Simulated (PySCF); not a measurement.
Several orderings of computed values.

All species are isolated and taken at one optimised geometry, non-relativistic unless stated. Electronic properties by PySCF.

The conformers computed, where there is a choice (atom-mapped SMILES and torsion angles):
- `[CH3:1][CH2:2][O:3][C@@H:4]1[CH2:5][C@@H:6]1[C@@H:7]([F:8])[O:9][CH3:10]`: C1–C2–O3–C4 -79°, C2–O3–C4–C5 174°, C5–C6–C7–F8 69°, C6–C7–O9–C10 173°
- `[CH3:1][C@H:2]([F:3])[C:4](=[O:5])[O:6][C:7]([CH3:8])([CH3:9])[CH3:10]`: C1–C2–C4–O5 -63°, C2–C4–O6–C7 180°, C4–O6–C7–C8 -62°
- `[CH3:1][CH2:2][O:3]/[C:4]([O:5][CH3:6])=[C:7](/[CH3:8])[CH2:9][F:10]`: C1–C2–O3–C4 -85°, C2–O3–C4–O5 -69°, O3–C4–O5–C6 -45°, C4–C7–C9–F10 -107°
- `[CH3:1][O:2][CH:3]([O:4][CH3:5])/[C:6]([CH3:7])=[C:8](/[CH3:9])[F:10]`: C1–O2–C3–O4 -165°, O2–C3–O4–C5 64°, O2–C3–C6–C7 66°
- `[CH3:1][CH2:2][C@@:3]1([O:4][C@H:5]([CH3:6])[F:7])[CH2:8][CH2:9][O:10]1`: C1–C2–C3–O4 -56°, C2–C3–O4–C5 -70°, C3–O4–C5–C6 -158°

The conformers of `CO[C@@]1(F)CCCCOC1`, `[AlH3-][O+]1CCC[C@H]1C[SiH3]` and `CO[C@@H]1CC[C@H](CF)CO1` aren't listed.

(1) Rank by electronic spatial extent ⟨r²⟩ about the centre of nuclear charge, highest first (PBE0/def2-SVPD at PBE0-D3(BJ)/def2-SVP geometries).
A. `COC(OC)/C(C)=C(/C)F`
B. `CCO/C(OC)=C(/C)CF`
C. `CCO[C@@H]1C[C@@H]1[C@@H](F)OC`
D. `C[C@H](F)C(=O)OC(C)(C)C`

(2) Rank by lowest triplet excitation (Tamm–Dancoff), lowest first (TDA PBE0/def2-SVPD at PBE0-D3(BJ)/def2-SVP geometries).
A. `CO[C@@]1(F)CCCCOC1`
B. `CCO[C@@H]1C[C@@H]1[C@@H](F)OC`
C. `C[C@H](F)C(=O)OC(C)(C)C`
D. `C(=C(/C(OC)OC)C)(/F)C`
E. `[AlH3-][O+]1CCC[C@H]1C[SiH3]`
F. `CC[C@@]1(O[C@H](C)F)CCO1`

(3) Give the two extremes of that set in kJ/mol.

(4) Rank by lowest singlet excitation, highest first (TDDFT PBE0/def2-SVPD at PBE0-D3(BJ)/def2-SVP geometries).
A. `C[C@H](F)C(=O)OC(C)(C)C`
B. `CO[C@@]1(F)CCCCOC1`
C. `CCO/C(OC)=C(/C)CF`
D. `CO[C@@H]1CC[C@H](CF)CO1`
E. `COC(OC)/C(C)=C(/C)F`

(5) Rank by vertical ionisation energy, highest first (ΔSCF PBE0/def2-SVPD at PBE0-D3(BJ)/def2-SVP geometries).
A. `CO[C@@]1(F)CCCCOC1`
B. `CO[C@@H]1CC[C@H](CF)CO1`
C. `CCO[C@@H]1C[C@@H]1[C@@H](F)OC`
D. `[AlH3-][O+]1CCC[C@H]1C[SiH3]`

(6) Give the two extremes of that set in kJ/mol.

(7) Rank by HOMO energy, highest first (PBE0/def2-SVPD at PBE0-D3(BJ)/def2-SVP geometries).
A. `COC(OC)/C(C)=C(/C)F`
B. `C[C@H](F)C(=O)OC(C)(C)C`
C. `CCO[C@@H]1C[C@@H]1[C@@H](F)OC`
D. `CCO/C(OC)=C(/C)CF`
E. `CO[C@@H]1CC[C@H](CF)CO1`
F. `CO[C@@]1(F)CCCCOC1`

(8) By how much do the two ends of that ranking differ?

(9) Rank by HOMO–LUMO gap, lowest first (PBE0/def2-SVPD at PBE0-D3(BJ)/def2-SVP geometries).
A. `CCO/C(OC)=C(/C)CF`
B. `CO[C@@H]1CC[C@H](CF)CO1`
C. `CO[C@@]1(F)CCCCOC1`
D. `O(C)C(OC)/C(=C(/C)F)C`

(10) Give the two extremes of that set in kcal/mol.

## Answers

(1) D (1699 bohr²), A (1682 bohr²), B (1663 bohr²), C (1646 bohr²).

(2) D (4.16 eV), C (5.27 eV), E (5.87 eV), B (6.66 eV), A (6.83 eV), F (7.25 eV).

(3) `COC(OC)/C(C)=C(/C)F`: 401 kJ/mol; `CC[C@@]1(O[C@H](C)F)CCO1`: 699 kJ/mol.

(4) D (7.29 eV), B (6.94 eV), E (6.33 eV), C (6.03 eV), A (5.77 eV).

(5) B (9.58 eV), D (9.36 eV), A (9.18 eV), C (9.05 eV).

(6) `CCO[C@@H]1C[C@@H]1[C@@H](F)OC`: 874 kJ/mol; `CO[C@@H]1CC[C@H](CF)CO1`: 924 kJ/mol.

(7) D (-6.51 eV), A (-6.89 eV), C (-7.19 eV), F (-7.33 eV), E (-7.71 eV), B (-7.92 eV).

(8) By 1.41 eV, between `CCO/C(OC)=C(/C)CF` and `C[C@H](F)C(=O)OC(C)(C)C`.

(9) A (6.88 eV), D (7.26 eV), C (8.00 eV), B (8.34 eV).

(10) `CCO/C(OC)=C(/C)CF`: 159 kcal/mol; `CO[C@@H]1CC[C@H](CF)CO1`: 192 kcal/mol.

Run times: 8 timed runs behind this (TDDFT PBE0/def2-SVPD; inputs of 23 atoms) needed 3.9 to 14 min of wall time each (median 10 min), on one thread of various Arm Neoverse processors. The hosts were shared with other jobs, which can slow a run.
